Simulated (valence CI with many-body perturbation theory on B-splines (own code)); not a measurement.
Forbidden lines of Bk LXXVII

Computed by relativistic CI+MBPT: three valence electrons over a frozen Dirac-Fock core [Ar], radial functions for each j: 9 s, 9 p, 10 d, 8 f, 5 g, 3 h, 1 i, with the one-electron correlation potential Σ1, the two-electron term Σ2, the three-electron term Σ3, Breit, model QED; selected CI, second order for the rest (own B-spline code, finite nucleus).

No measured spectrum was set against this ion. As an estimate, large intervals hold to a few tenths of a per cent, small ones and those within an open d or f shell to about a per cent. Only levels of the ground parity were solved; by the run's estimate the other parity begins above the list, which can be wrong where configurations are misplaced.

Lines 1 to 7 of 7 in falling wavelength, among levels below 2540100 cm⁻¹, chosen from the decays that carry over 1 % of a level's rate. Wavelengths and rates use the calculated energies. Electric multipoles are in the length gauge, E1 and E2 with the static RPA response of the core. Weak lines are less certain than strong ones. Lines between different terms over intervals too small for the method are left out, as are lines whose strength nearly cancels. The highest levels of a list are the least certain. Branching is blank where the lifetime is uncertain.

Levels are named by their leading jj configuration (3d3/2^4 stands for four electrons in 3d with j = 3/2), which in mixed levels can hold well under half, so a name can repeat and another be missing. Letters in brackets count levels of one name in rising energy.

| λ vac (Å) | Upper | Lower | Type | A (s⁻¹) | Branch % |
| --- | --- | --- | --- | --- | --- |
| 1068 | (3d3/2^2 3d5/2) J=9/2 | (3d3/2^2 3d5/2) J=5/2 [a] | E2 | 2.02e-04 |  |
| 903.7 | (3d3/2^2 3d5/2) J=7/2 | (3d3/2^2 3d5/2) J=5/2 [a] | M1 | 1.23e+04 | 15.2 |
| 49.39 | (3d3/2^2 3d5/2) J=5/2 [a] | (3d3/2^3) J=3/2 | M1 | 1.72e+08 | 100.0 |
| 47.79 | (3d3/2^2 3d5/2) J=3/2 | (3d3/2^3) J=3/2 | M1 | 1.34e+08 | 100.0 |
| 46.83 | (3d3/2^2 3d5/2) J=7/2 | (3d3/2^3) J=3/2 | E2 | 6.87e+04 | 84.8 |
| 46.44 | (3d3/2^2 3d5/2) J=1/2 | (3d3/2^3) J=3/2 | M1 | 4.89e+07 | 99.7 |
| 40.94 | (3d3/2^2 3d5/2) J=5/2 [b] | (3d3/2^3) J=3/2 | M1 | 9.35e+06 | 97.8 |

The run behind this took 29 s of wall time on one thread of Arm Neoverse V1. The host was shared with other jobs, which can slow a run.
